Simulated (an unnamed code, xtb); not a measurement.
# GaH4InOSi: which of two structures lies lower

Structure X is a singlet given by its coordinates and structure Y is a singlet given by its coordinates. Both are isolated molecules in the gas phase, relaxed with PBE0-D3(BJ)/def2-SVP.

X (Å):

```yaml
atoms:
  - { symbol: Ga, position_ang: [-0.2541, -0.5064, -1.8732] }
  - { symbol: In, position_ang: [-0.8523, -1.8449, 0.3908] }
  - { symbol: O, position_ang: [-0.0659, 0.9488, -0.7488] }
  - { symbol: Si, position_ang: [-0.3337, 0.6735, 0.8763] }
  - { symbol: H, position_ang: [0.8820, 0.9696, 1.7001] }
  - { symbol: H, position_ang: [-1.4579, 1.5098, 1.4064] }
  - { symbol: H, position_ang: [-1.2886, -3.4325, 0.9262] }
  - { symbol: H, position_ang: [0.0248, -0.1448, -3.3855] }
```

Close contacts (Å): Ga1–In2 2.70, Ga1–O3 1.85, In2–Si4 2.62, O3–Si4 1.67, Ga1–H8 1.58, In2–H7 1.73, Si4–H5 1.50, Si4–H6 1.50.

Y (Å):

```yaml
atoms:
  - { symbol: Ga, position_ang: [-1.3495, -0.6936, 0.7427] }
  - { symbol: In, position_ang: [-0.7110, -3.0087, 2.2619] }
  - { symbol: O, position_ang: [0.1351, -1.9669, 0.3782] }
  - { symbol: Si, position_ang: [1.3213, -2.0603, -0.7891] }
  - { symbol: H, position_ang: [2.2000, -0.8512, -0.7558] }
  - { symbol: H, position_ang: [-1.1218, 0.3427, -0.4809] }
  - { symbol: H, position_ang: [2.1646, -3.2707, -0.5286] }
  - { symbol: H, position_ang: [0.7207, -2.1828, -2.1527] }
```

Close contacts (Å): Ga1–In2 2.84, Ga1–O3 1.99, In2–O3 2.31, O3–Si4 1.67, Ga1–H6 1.62, Si4–H5 1.50, Si4–H7 1.50, Si4–H8 1.50.

Task: Estimate which is lower in electronic energy at CCSD(T)/def2-SVP + ΔMP2/def2-TZVPP, and by roughly how much.

Result: The CCSD(T)/def2-SVP + ΔMP2/def2-TZVPP calculation puts structure Y lower, by 98.2 kJ/mol.

The same difference at several levels:

```
                             level              geometry  E(Y) − E(X) (kJ/mol)  departure from the last row (kJ/mol)  job, with rough time for the two
              PBE0-D3(BJ)/def2-SVP  PBE0-D3(BJ)/def2-SVP                   −84.7                                 +13.5                optimisation, 76 s
                       HF/def2-SVP  PBE0-D3(BJ)/def2-SVP                  −114.0                                 −15.8           part of the CCSD(T) run
                      MP2/def2-SVP  PBE0-D3(BJ)/def2-SVP                   −90.9                                  +7.3           part of the CCSD(T) run
                  CCSD(T)/def2-SVP  PBE0-D3(BJ)/def2-SVP                  −102.2                                  −4.0                      single point
CCSD(T)/def2-SVP + ΔMP2/def2-TZVPP  PBE0-D3(BJ)/def2-SVP                   −98.2                                                      single point, 49 s
```

The levels shown agree on the order. The largest departure from CCSD(T)/def2-SVP + ΔMP2/def2-TZVPP is that of HF/def2-SVP, 15.8 kJ/mol. Levels run at GFN2-xTB geometries aren't shown. The last row adds to CCSD(T) the change of the MP2 difference between the two basis sets, here +4.0 kJ/mol.

With harmonic frequencies from PBE0-D3(BJ)/def2-SVP (ideal gas, rigid rotor, one conformer each, 400 K, 1 atm): on the last row, ΔE + ΔZPE = −94.7, ΔH = −93.3, ΔG = −104.1 kJ/mol.

The correlated steps freeze 19 core orbitals; the filled d shell of Ga and In is correlated, in a basis made for valence electrons. Atoms past krypton carry core potentials in the def2 sets and no spin–orbit term is included. Run with the unnamed code; the last row on 2 threads of Intel(R) Xeon(R) Platinum 8259CL CPU @ 2.50GHz (Skylake/Cascade Lake) on a shared host.

Timing: 12 timed runs behind this (inputs of 8 atoms), on 2 threads of Intel Xeon Platinum 8259CL (Skylake/Cascade Lake). The machines were shared with other jobs. The unnamed code was a development build.
